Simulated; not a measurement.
Task: Coulomb parameter of the 5f shell of the mendelevium ion Md3+ in the model configuration [Rn] 5f10 7p2, as a second difference U = [E(n + 0.5) + E(n - 0.5) - 2 E(n)] / (0.5)^2 with all orbitals relaxed. "Bare": the charge of the atom changes with n. "Screened": the 7p shell takes up the change at fixed total charge, which measures U(5f,5f) + U(7p,7p) - 2 U(5f,7p). Calculated with a radial shooting solver on a logarithmic mesh with Libxc functionals: Dirac Kohn-Sham, BLYP, spin-unpolarised, spherical densities, point nucleus; open shells are shared between the two j in proportion to 2j + 1. Estimate both.

Result: U(bare) = 17.140 eV, U(screened by 7p) = 7.089 eV.

Cost: 5 timed runs behind this took 0.22 to 0.26 s of wall time each (median 0.23 s), on one thread (processor not recorded).
